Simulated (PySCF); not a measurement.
Isomers of C3H9FSSi side by side.

PySCF, wB97X-D/def2-SVPD, density fitting, gas phase; each molecule at its own GFN2-xTB geometry, one conformer. Singlet excitations by full TDDFT with frozen cores and triplets by Tamm–Dancoff TDDFT. 

Torsions of the conformers computed, which needn't be the lowest (atom-mapped SMILES):
- `[CH3:1][CH2:2][Si@@H:3]([F:4])[S:5][CH3:6]`: C1–C2–Si3–F4 63°, C2–Si3–S5–C6 -166°
- `[CH3:1][Si:2]([CH3:3])([SH:4])[CH2:5][F:6]`: C1–Si2–C5–F6 63°, H–S4–Si2–C1 -62°
- `[F:1][CH2:2][S:3][CH2:4][CH2:5][SiH3:6]`: F1–C2–S3–C4 -79°, C2–S3–C4–C5 68°, S3–C4–C5–Si6 51°
- `[CH3:1][CH:2]([CH3:3])[Si@@H:4]([F:5])[SH:6]`: C1–C2–Si4–F5 -173°, H–S6–Si4–C2 -149°
- `[CH3:1][CH2:2][S:3][Si@@H:4]([CH3:5])[F:6]`: C1–C2–S3–Si4 76°, C2–S3–Si4–C5 178°
- `[F:1][CH2:2][SiH2:3][CH2:4][CH2:5][SH:6]`: F1–C2–Si3–C4 64°, C2–Si3–C4–C5 -61°, Si3–C4–C5–S6 178°, H–S6–C5–C4 64°

Reference: `CC[Si@@H](F)SC`, with HOMO energy -8.86 eV, LUMO energy 1.78 eV, lowest singlet excitation 5.79 eV, lowest triplet excitation 5.43 eV, mean polarisability 83.0 au and dipole moment 0.94 D.

Changes against it:

| molecule | Δ electronic energy (kcal/mol) | Δ HOMO energy (eV) | Δ LUMO energy (eV) | Δ lowest singlet excitation (eV) | Δ lowest triplet excitation (eV) | Δ mean polarisability (au) | Δ dipole moment (D) |
| --- | --- | --- | --- | --- | --- | --- | --- |
| CC(C)[Si@@H](F)S | -2.8 | -0.53 | -0.05 | +0.47 | +0.46 | -1.1 | +0.65 |
| CCS[Si@@H](C)F | -2.9 | -0.10 | +0.10 | +0.21 | +0.21 | +0.1 | +0.17 |
| FC[SiH2]CCS | +66.0 | +0.19 | -0.04 | -0.24 | -0.24 | +3.5 | +1.73 |

Rows whose labels were lost:

```json
{"row": "P", "Δ electronic energy (kcal/mol)": "+71.2", "Δ HOMO energy (eV)": "-0.06", "Δ LUMO energy (eV)": "+0.26", "Δ lowest singlet excitation (eV)": "+0.21", "Δ lowest triplet excitation (eV)": "+0.16", "Δ mean polarisability (au)": "+1.8", "Δ dipole moment (D)": "+1.19"}
{"row": "Q", "Δ electronic energy (kcal/mol)": "+27.2", "Δ HOMO energy (eV)": "-0.30", "Δ LUMO energy (eV)": "-0.01", "Δ lowest singlet excitation (eV)": "+0.43", "Δ lowest triplet excitation (eV)": "+0.43", "Δ mean polarisability (au)": "+1.6", "Δ dipole moment (D)": "+0.53"}
```

**Question.** Which row belongs to which of `C[Si](C)(S)CF` and `FCSCC[SiH3]`?

**Answer.** P = `FCSCC[SiH3]` and Q = `C[Si](C)(S)CF`. P and Q are told apart most clearly by the electronic energy (+71.2 against +27.2 kcal/mol).

**Question.** Which row has the smallest HOMO–LUMO gap and which the largest, and does the HOMO or the LUMO shift more there?

**Answer.** Smallest, counted from the reference: `FC[SiH2]CCS`, -0.23 eV (HOMO +0.19, LUMO -0.04), the larger shift being that of the HOMO. Largest: `CC(C)[Si@@H](F)S`, +0.48 eV (HOMO -0.53, LUMO -0.05), the larger shift being that of the HOMO.

The pairwise dispersion term of wB97X-D wasn't added to the energies; at a given geometry it leaves orbitals and properties as they are.

Cost: 6 timed runs behind this (TDDFT wB97X-D/def2-SVPD; inputs of 15 atoms) needed 44 to 79 s of wall time each (median 67 s), on one thread of Arm Neoverse N1 or Arm Neoverse V1. The hosts were shared with other jobs.
